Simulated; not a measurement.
Reactions of AsFH$_{4}$Sn, SMILES `[F][SnH2][AsH2]`.

Program: an electronic-structure code. Geometries: PBE0-D4/def2-TZVP. ΔE: electronic, gas phase. CCSD(T)/CBS adds triple-zeta CCSD(T) − MP2 to the extrapolated MP2 energy (def2 sets, frozen cores). This one scheme is used for every species. Functionals use def2-TZVPP. Elements past krypton have def2 core potentials. For As, I, In, Sn outer-core shells are correlated without core-valence functions, which leaves a few kJ/mol of doubt a bond. Scalar relativity is left out up to krypton. One conformer a species, not always the lowest.

```
                                                                   reaction  MP2/CBS(def2) (kJ/mol)  PBE0-D4 (kJ/mol)  CCSD/CBS(def2) (kJ/mol)  PBE-D4 (kJ/mol)  CCSD(T)/CBS(def2) (kJ/mol)
           `[F][SnH2][AsH2]` + `[SiH3]S` → `[F][SnH2][SH]` + `[SiH3][AsH2]`                      21                17                       19               17                          19
          `[F][SnH2][AsH2]` + `[SiH3]CI` → `[F][SnH2][I]` + `[SiH3]C[AsH2]`                     -74               -72                      -72              -65                         -70
                `[F][SnH2][AsH2]` + `C[SiH3]` → `C[SiH2][SnH2][F]` + arsine                      37                27                       32               26                          32
              `[F][SnH2][AsH2]` + `N[SiH3]` → `[SiH3]N[AsH2]` + `[F][SnH3]`                      99                95                       95               96                          95
             `[F][SnH2][AsH2]` + silanol → `[OH][SnH2][F]` + `[SiH3][AsH2]`                      90                83                       88               77                          86
                  `[F][SnH2][AsH2]` + `COBF` → `C[O][SnH2][F]` + `FB[AsH2]`                     176               183                      176              178                         174
`[F][SnH2][AsH2]` + `NC(=O)[SiH3]` → `O=C([SiH3])[AsH2]` + `[NH2][SnH2][F]`                     107               123                      107              117                         104
        `[F][SnH2][AsH2]` + `OC[SiH2]F` → `OC[SiH2][AsH2]` + `[F][SnH2][F]`                     104                96                      104               91                         101
      `[F][SnH2][AsH2]` + `F[SiH]1CO1` → `[AsH2][SiH]1CO1` + `[F][SnH2][F]`                     114               104                      114               96                         111
      `[F][SnH2][AsH2]` + `C#[C][InH2]` → `[AsH2][InH2]` + `C#[C][SnH2][F]`                      -1                 0                       -1                2                          -1
```

Largest T1 diagnostic: 0.016, for `NC(=O)[SiH3]`.

Wall-clock times of runs on species here (4 to 11 atoms): PBE-D4/def2-TZVPP single point (29 runs), 0.35 to 5.5 s each on 2 to 4 threads; PBE0-D4/def2-TZVPP single point (29 runs), 0.35 to 6 s each on 2 to 4 threads; PBE0-D4/def2-TZVP relaxation (29 runs), 1.4 s to 1.7 min each on 2 to 4 threads; CCSD(T)/def2-TZVPP single point (29 runs), 0.95 s to 3.3 min each on 2 to 4 threads, plus one NVIDIA H100 GPU for 3 of the runs; PBE0-D4/def2-TZVP vibrational analysis (25 runs), 4.7 s to 3.5 min each on 2 to 4 threads. They ran on various AMD EPYC, Arm Neoverse and Intel Xeon processors (where recorded). Some hosts and some GPUs were shared, and the program was a development build.
